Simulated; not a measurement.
Removal energies from the thorium ion Th6+, [Hg] 6p(1/2: 2, 3/2: 2), by Delta-SCF beside the eigenvalue of the level emptied. Method: Dirac Kohn-Sham, PBE, spin-unpolarised, spherical densities, finite nucleus; Fermi nuclear charge, rms radius of each element as measured or else 0.836 A^(1/3) + 0.57 fm; computed with a radial shooting solver on a logarithmic mesh with Libxc functionals. Sub-shells are occupied by j as written (lower j first in brackets).

6p3/2: final configuration [Hg] 6p(1/2: 2, 3/2: 1); Delta-SCF (eV) 82.869; -eigenvalue (eV) 76.653
6p1/2: final configuration [Hg] 6p(1/2: 1, 3/2: 2); Delta-SCF (eV) 92.895; -eigenvalue (eV) 86.103
6s1/2: final configuration [Xe] 4f14 5d10 6s1 6p(1/2: 2, 3/2: 2); Delta-SCF (eV) 111.08; -eigenvalue (eV) 103.76
5d5/2: final configuration [Xe] 4f14 5d(3/2: 4, 5/2: 5) 6s2 6p(1/2: 2, 3/2: 2); Delta-SCF (eV) 159.24; -eigenvalue (eV) 148.76

Cost: 5 timed runs behind this took 0.16 s of wall time each, on one thread (processor not recorded).
